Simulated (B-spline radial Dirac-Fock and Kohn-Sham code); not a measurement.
# Magnetic form factor of the 3d shell of At⁶⁰⁺

System: the At⁶⁰⁺ ion, configuration [Ar] 3d7.

Model: Dirac-Fock densities. Program: a radial B-spline solver. ⟨j_K⟩ is the integral of the 3d radial density with the spherical Bessel function j_K(4πsr), s = sin θ/λ.

```
s (Å⁻¹)    ⟨j0⟩    ⟨j2⟩    ⟨j4⟩
      0  1.0000  0.0000  0.0000
   0.04  0.9997  0.0001  0.0000
   0.05  0.9996  0.0002  0.0000
   0.06  0.9994  0.0003  0.0000
   0.07  0.9991  0.0004  0.0000
   0.09  0.9986  0.0006  0.0000
   0.11  0.9978  0.0009  0.0000
   0.14  0.9965  0.0014  0.0000
   0.17  0.9948  0.0021  0.0000
   0.21  0.9921  0.0031  0.0000
   0.26  0.9880  0.0048  0.0000
   0.33  0.9807  0.0077  0.0000
   0.41  0.9704  0.0118  0.0001
   0.51  0.9545  0.0180  0.0001
   0.63  0.9314  0.0270  0.0003
   0.78  0.8968  0.0403  0.0007
   0.98  0.8421  0.0608  0.0017
   1.22  0.7662  0.0882  0.0038
   1.51  0.6648  0.1225  0.0081
```

Radial moments of the shell: ⟨r²⟩ = 0.02429, ⟨r⁴⟩ = 0.0009933, ⟨r⁶⟩ = 6.143e-05 in powers of bohr.

Values without a named source are computed, but for edge energies of neutral atoms, which are taken from tables.
